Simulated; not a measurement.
Values are calculated unless marked as measured or tabulated.
Species: neutral uranium. Configuration: [Hg] 5f3 6p5.5 6d1 7s2 7d0.5 (fractional occupations, a model configuration).

Level of theory: Dirac Kohn-Sham, LDA (Slater exchange, Perdew-Wang correlation), spin-unpolarised, spherical densities, point nucleus; open shells fill j = l - 1/2 first (a radial shooting solver on a logarithmic mesh with Libxc functionals).

Energy parts (Ry):
part                        energy
total                  -56136.8399
kinetic                 68875.9158
electron-nucleus      -145008.4000
Hartree                 20924.2927
exchange-correlation     -928.6485

Orbitals (lengths in bohr, moments of r in powers of bohr; r(90%) holds 90 % of the orbital's charge):
1s1/2: occ. 2; eigenvalue (Ry) -8507.680; r(90%) 0.0253; <1/r> 123.0; small-component weight 1.28e-01
2s1/2: occ. 2; eigenvalue (Ry) -1589.125; r(90%) 0.0894; <1/r> 31.06; small-component weight 3.00e-02
2p1/2: occ. 2; eigenvalue (Ry) -1532.374; r(90%) 0.0775; <1/r> 30.95; small-component weight 3.02e-02
2p3/2: occ. 4; eigenvalue (Ry) -1251.176; r(90%) 0.0911; <1/r> 22.78; small-component weight 2.55e-02
3s1/2: occ. 2; eigenvalue (Ry) -401.2528; r(90%) 0.217; <1/r> 11.29; small-component weight 1.03e-02
3p1/2: occ. 2; eigenvalue (Ry) -375.4803; r(90%) 0.209; <1/r> 11.19; small-component weight 1.03e-02
3p3/2: occ. 4; eigenvalue (Ry) -310.6966; r(90%) 0.235; <1/r> 9.026; small-component weight 8.89e-03
3d3/2: occ. 4; eigenvalue (Ry) -269.8850; r(90%) 0.210; <1/r> 8.932; small-component weight 8.78e-03
3d5/2: occ. 6; eigenvalue (Ry) -256.7394; r(90%) 0.217; <1/r> 8.496; small-component weight 8.44e-03
4s1/2: occ. 2; eigenvalue (Ry) -102.3300; r(90%) 0.459; <1/r> 4.840; small-component weight 3.74e-03
4p1/2: occ. 2; eigenvalue (Ry) -90.73645; r(90%) 0.462; <1/r> 4.727; small-component weight 3.64e-03
4p3/2: occ. 4; eigenvalue (Ry) -73.82791; r(90%) 0.513; <1/r> 3.980; small-component weight 3.10e-03
4d3/2: occ. 4; eigenvalue (Ry) -55.36291; r(90%) 0.522; <1/r> 3.802; small-component weight 2.90e-03
4d5/2: occ. 6; eigenvalue (Ry) -52.25461; r(90%) 0.537; <1/r> 3.648; small-component weight 2.77e-03
4f5/2: occ. 6; eigenvalue (Ry) -27.96617; r(90%) 0.546; <1/r> 3.382; small-component weight 2.43e-03
4f7/2: occ. 8; eigenvalue (Ry) -27.15639; r(90%) 0.554; <1/r> 3.325; small-component weight 2.38e-03
5s1/2: occ. 2; eigenvalue (Ry) -22.93282; r(90%) 0.943; <1/r> 2.149; small-component weight 1.21e-03
5p1/2: occ. 2; eigenvalue (Ry) -18.42858; r(90%) 0.989; <1/r> 2.036; small-component weight 1.11e-03
5p3/2: occ. 4; eigenvalue (Ry) -14.40603; r(90%) 1.10; <1/r> 1.758; small-component weight 9.27e-04
5d3/2: occ. 4; eigenvalue (Ry) -7.82824; r(90%) 1.26; <1/r> 1.535; small-component weight 7.34e-04
5d5/2: occ. 6; eigenvalue (Ry) -7.23328; r(90%) 1.31; <1/r> 1.477; small-component weight 6.93e-04
6s1/2: occ. 2; eigenvalue (Ry) -3.74951; r(90%) 2.09; <1/r> 0.9076; small-component weight 2.95e-04
6p1/2: occ. 2; eigenvalue (Ry) -2.44262; r(90%) 2.36; <1/r> 0.8034; small-component weight 2.35e-04
6p3/2: occ. 3.5; eigenvalue (Ry) -1.77556; r(90%) 2.72; <1/r> 0.6876; small-component weight 1.81e-04
5f5/2: occ. 3; eigenvalue (Ry) -0.51089; r(90%) 2.36; <1/r> 0.9304; small-component weight 3.00e-04
7s1/2: occ. 2; eigenvalue (Ry) -0.46216; r(90%) 5.51; <1/r> 0.3308; small-component weight 4.33e-05
5f7/2: occ. 0; eigenvalue (Ry) -0.44852; r(90%) 2.44; <1/r> 0.9041; small-component weight 2.85e-04
6d3/2: occ. 1; eigenvalue (Ry) -0.37996; r(90%) 4.46; <1/r> 0.4432; small-component weight 7.42e-05
6d5/2: occ. 0; eigenvalue (Ry) -0.33643; r(90%) 4.72; <1/r> 0.4194; small-component weight 6.64e-05
7p1/2: occ. 0; eigenvalue (Ry) -0.23211; r(90%) 7.10; <1/r> 0.2600; small-component weight 2.63e-05
7p3/2: occ. 0; eigenvalue (Ry) -0.17133; r(90%) 8.37; <1/r> 0.2222; small-component weight 1.97e-05
7d3/2: occ. 0.5; eigenvalue (Ry) -0.03321; r(90%) 21.6; <1/r> 0.08097; small-component weight 2.10e-06
7d5/2: occ. 0; eigenvalue (Ry) -0.03235; r(90%) 21.9; <1/r> 0.07888; small-component weight 2.01e-06
6f5/2: occ. 0; eigenvalue (Ry) -0.00664; r(90%) 30.3; <1/r> 0.05238; small-component weight 6.12e-07
6f7/2: occ. 0; eigenvalue (Ry) -0.00663; r(90%) 30.4; <1/r> 0.05237; small-component weight 6.17e-07

The highest occupied level is 7d3/2 at -0.452 eV. The configuration is held as typed, so some empty levels lie below it. Summed over all electrons, <r^2> = 216.4 bohr^2, which gives a Langevin (diamagnetic) susceptibility term of -171 x 10^-6 cm^3/mol.

The run behind this took 0.36 s of wall time on one thread (processor not recorded).
